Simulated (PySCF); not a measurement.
Computed vibrations of [Lu(OCH3)2]+

[Lu(OCH3)2]+ (singlet in the valence; each metal's 4f electrons, 14 of them, lie in its core potential, out of spins and levels). PySCF 2.14.0, RKS PBE0, Lu lcecp-1-SVP with ECP60, O def2-SVP, C def2-SVP, H def2-SVP; non-relativistic Hamiltonian with scalar-relativistic core potentials where named; density fitting; no spin-orbit coupling. Central differences of gradients.

```xyz
11

Lu    0.0000    0.0000   -0.3987
O     1.6167   -0.0072    0.6269
C     2.6283   -0.0090    1.6006
H     3.5976    0.2305    1.1368
H     2.4153    0.7382    2.3807
H     2.7010   -1.0001    2.0747
O    -1.6167    0.0072    0.6269
C    -2.6283    0.0090    1.6006
H    -3.5976   -0.2305    1.1368
H    -2.4153   -0.7382    2.3807
H    -2.7010    1.0001    2.0747
```

Run from Python with OMP_NUM_THREADS=2. Where DIIS fails, smearing, a level shift and second-order steps follow.
It took 2.8 min on 2 threads of Arm Neoverse V2, on a shared host.

Q: What are the harmonic wavenumbers and infrared intensities?

A: Modes are labelled in C2; negative numbers are unstable modes, those under 60 cm⁻¹ near the noise; a finer grid moves soft modes by up to 10 cm⁻¹.
| cm⁻¹ | km/mol | symmetry |
| --- | --- | --- |
| -38 | – | b |
| -38 | – | a |
| 58 | 0.0 | a |
| 169 | 22.6 | b |
| 190 | 0.0 | a |
| 227 | 74.9 | b |
| 255 | 34.5 | a |
| 509 | 3.6 | a |
| 510 | 85.5 | b |
| 1171 | 3.3 | b |
| 1172 | 8.3 | a |
| 1172 | 3.3 | b |
| 1174 | 0.2 | a |
| 1194 | 549.8 | b |
| 1230 | 195.5 | a |
| 1466 | 13.1 | b |
| 1468 | 2.1 | a |
| 1468 | 3.3 | b |
| 1469 | 6.8 | a |
| 1470 | 22.1 | b |
| 1470 | 3.1 | a |
| 3050 | 46.6 | b |
| 3051 | 23.1 | a |
| 3156 | 16.9 | b |
| 3156 | 0.1 | a |
| 3157 | 6.4 | b |
| 3157 | 9.4 | a |

Q: Is this a minimum?

A: Probably not: 2 unstable, though so soft as to be near the noise; the lowest moves the atoms so:
```
Lu   0.00  0.01  0.00
O    0.00 -0.01  0.00
C    0.00 -0.02  0.00
H    0.07 -0.42 -0.07
H    0.21  0.25 -0.21
H   -0.28  0.09  0.28
O    0.00 -0.01  0.00
C    0.00 -0.02  0.00
H    0.07 -0.42  0.07
H    0.21  0.25  0.21
H   -0.28  0.09 -0.28
```

An lcecp potential fixes the number of 4f electrons, so in runs with it no electron can move into or out of that shell.
